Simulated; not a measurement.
Species: W33+. Configuration: [Ar] 3d10 4s1.75 4p6 4d5.25 (fractional occupations, a model configuration).

All-electron calculation, scalar-relativistic Kohn-Sham, r2SCAN, spin-polarised, spherical densities, finite nucleus; open shells are filled with parallel spins first (spin-orbit coupling, left out, can overturn this in heavy ions); meta-GGA in the generalised Kohn-Sham scheme; Fermi nuclear charge, rms radius 5.3658 fm. Program: a radial shooting solver on a logarithmic mesh with Libxc functionals.

Energy parts (hartree):
part                       energy
total                 -15546.1144
kinetic                17186.2715
electron-nucleus      -36353.8714
Hartree                 3893.0841
exchange-correlation    -271.5986

Orbitals (lengths in bohr, moments of r in powers of bohr):
| orbital | occ. | eigenvalue (hartree) | <r> |
|---|---|---|---|
| 1s up | 1 | -2604.442 | 0.01835 |
| 1s down | 1 | -2604.433 | 0.01835 |
| 2s up | 1 | -490.5314 | 0.07756 |
| 2s down | 1 | -490.2524 | 0.07754 |
| 2p up | 3 | -434.9581 | 0.06945 |
| 2p down | 3 | -434.7367 | 0.06943 |
| 3s up | 1 | -149.6261 | 0.1995 |
| 3s down | 1 | -149.5575 | 0.1994 |
| 3p up | 3 | -133.0800 | 0.1994 |
| 3p down | 3 | -132.9848 | 0.1993 |
| 3d up | 5 | -114.3045 | 0.1804 |
| 3d down | 5 | -114.1034 | 0.1804 |
| 4s up | 1 | -63.93957 | 0.4140 |
| 4s down | 0.75 | -63.27961 | 0.4147 |
| 4p up | 3 | -57.91242 | 0.4280 |
| 4p down | 3 | -57.26327 | 0.4289 |
| 4d up | 5 | -50.56703 | 0.4306 |
| 4d down | 0.25 | -49.91659 | 0.4314 |
| 5s up | 0 | -34.49865 | 0.7295 |
| 5s down | 0 | -34.09054 | 0.7335 |
| 5p up | 0 | -31.86885 | 0.7614 |
| 5p down | 0 | -31.47493 | 0.7669 |

The highest occupied level is 4d down at -1358.3 eV. The electron density at the nucleus is 1.515e+06 e/bohr^3 (large components only). The density falls to 0.001 e/bohr^3 at r = 1.14 bohr. Summed over all electrons, <r^2> = 3.491 bohr^2, which gives a Langevin (diamagnetic) susceptibility term of -2.76 x 10^-6 cm^3/mol.

The calculation behind this took 0.12 s of wall time on one thread (processor not recorded).
